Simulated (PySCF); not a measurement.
Isomers of C2H11FSSi3, mass 169.987 u with the commonest isotopes. Method used: CAM-B3LYP/def2-SVPD in PySCF (dipole) on a GFN2-xTB geometry, gas phase. One conformer each, none proved a minimum here; rigid rotors.

Question: Order these by out-of-plane moment Σ m c² = (Ia + Ib − Ic)/2, smallest first.
A. `[CH3:1][SiH2:2][S:3][Si@@H:4]([SiH3:5])[CH2:6][F:7]` with C1–Si2–S3–Si4 -177°, Si2–S3–Si4–Si5 74°, S3–Si4–C6–F7 -174°
B. `[CH3:1][SiH2:2][CH2:3][S:4][Si@@H:5]([F:6])[SiH3:7]` with C1–Si2–C3–S4 62°, Si2–C3–S4–Si5 178°, C3–S4–Si5–F6 49°
C. `[CH3:1][SiH2:2][S:3][CH2:4][Si@@H:5]([F:6])[SiH3:7]` with C1–Si2–S3–C4 177°, Si2–S3–C4–Si5 180°, S3–C4–Si5–F6 174°

Answer: C (37.50 u·Å²), A (38.34 u·Å²), B (58.98 u·Å²).

Question: Order these by dipole moment, smallest first.
A. `[CH3:1][SiH2:2][S:3][Si@@H:4]([SiH3:5])[CH2:6][F:7]` with C1–Si2–S3–Si4 -177°, Si2–S3–Si4–Si5 74°, S3–Si4–C6–F7 -174°
B. `[CH3:1][SiH2:2][CH2:3][S:4][Si@@H:5]([F:6])[SiH3:7]` with C1–Si2–C3–S4 62°, Si2–C3–S4–Si5 178°, C3–S4–Si5–F6 49°
C. `[CH3:1][SiH2:2][S:3][CH2:4][Si@@H:5]([F:6])[SiH3:7]` with C1–Si2–S3–C4 177°, Si2–S3–C4–Si5 180°, S3–C4–Si5–F6 174°

Answer: B (0.46 D), C (2.06 D), A (2.29 D).

Question: Order these by rotational constant C, smallest first.
A. `[CH3:1][SiH2:2][CH2:3][S:4][Si@@H:5]([F:6])[SiH3:7]` with C1–Si2–C3–S4 62°, Si2–C3–S4–Si5 178°, C3–S4–Si5–F6 49°
B. `[CH3:1][SiH2:2][S:3][Si@@H:4]([SiH3:5])[CH2:6][F:7]` with C1–Si2–S3–Si4 -177°, Si2–S3–Si4–Si5 74°, S3–Si4–C6–F7 -174°
C. `[CH3:1][SiH2:2][S:3][CH2:4][Si@@H:5]([F:6])[SiH3:7]` with C1–Si2–S3–C4 177°, Si2–S3–C4–Si5 180°, S3–C4–Si5–F6 174°

Answer: C (415.4 MHz), A (440.8 MHz), B (471.2 MHz).

```json
{"SMILES": "C[SiH2]CS[Si@@H](F)[SiH3]", "point group": "C1", "Ia (u·Å²)": "183.48", "Ib (u·Å²)": "1080.87", "Ic (u·Å²)": "1146.40", "κ": "-0.98", "μa (D)": "0.06", "μb (D)": "0.22", "μc (D)": "0.40"}
{"SMILES": "C[SiH2]SC[Si@@H](F)[SiH3]", "point group": "C1", "Ia (u·Å²)": "210.18", "Ib (u·Å²)": "1081.40", "Ic (u·Å²)": "1216.58", "κ": "-0.95", "μa (D)": "1.93", "μb (D)": "0.65", "μc (D)": "0.36"}
{"SMILES": "C[SiH2]S[Si@@H]([SiH3])CF", "point group": "C1", "Ia (u·Å²)": "253.86", "Ib (u·Å²)": "895.25", "Ic (u·Å²)": "1072.42", "κ": "-0.88", "μa (D)": "2.24", "μb (D)": "0.45", "μc (D)": "0.11"}
```

Time and hardware: 3 timed runs behind this (TDDFT CAM-B3LYP/def2-SVPD; inputs of 18 atoms) took 2.1 to 2.4 min of wall time each, on one thread of Arm Neoverse N1. The hosts were shared with other jobs.
